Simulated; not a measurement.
Values are calculated unless marked as measured or tabulated.
S3+, configuration [Ne] 3s2 3p0.5 4p0.5 (fractional occupations, a model configuration). Code: a radial shooting solver on a logarithmic mesh with Libxc functionals. Model: scalar-relativistic Kohn-Sham, PBE, spin-polarised, spherical densities, point nucleus; open shells are filled with parallel spins first.

Unscreened Slater integrals over Kohn-Sham orbitals (eV). They are taken over the spin-up orbitals.

integral,value
"F0(4p,4p)",6.3778
"F2(4p,4p)",3.3891
"F0(4p,3p)",8.0457
"F2(4p,3p)",2.2842
"G0(4p,3p)",0.61332
"G2(4p,3p)",0.76382
"F0(4p,3s)",8.1475
"G1(4p,3s)",0.81390
"F0(4p,2p)",9.1539
"F2(4p,2p)",0.87139
"G0(4p,2p)",0.34440
"G2(4p,2p)",0.36155
"F0(3p,3p)",15.046
"F2(3p,3p)",7.7174
"F0(3p,3s)",15.644
"G1(3p,3s)",10.501
"F0(3p,2p)",20.295
"F2(3p,2p)",3.8030
"G0(3p,2p)",1.5783
"G2(3p,2p)",1.5832
"F0(3s,3s)",16.331
"F0(3s,2p)",21.558
"G1(3s,2p)",1.7527
"F0(2p,2p)",56.699
"F2(2p,2p)",26.243

Derived for the open shells (J is the average intra-shell exchange parameter used in DFT+U). 3p: J = F2/5 = 1.543 eV. 4p: J = F2/5 = 0.6778 eV.

Timing: the run behind this needed 0.17 s (wall time) on one thread (processor not recorded).
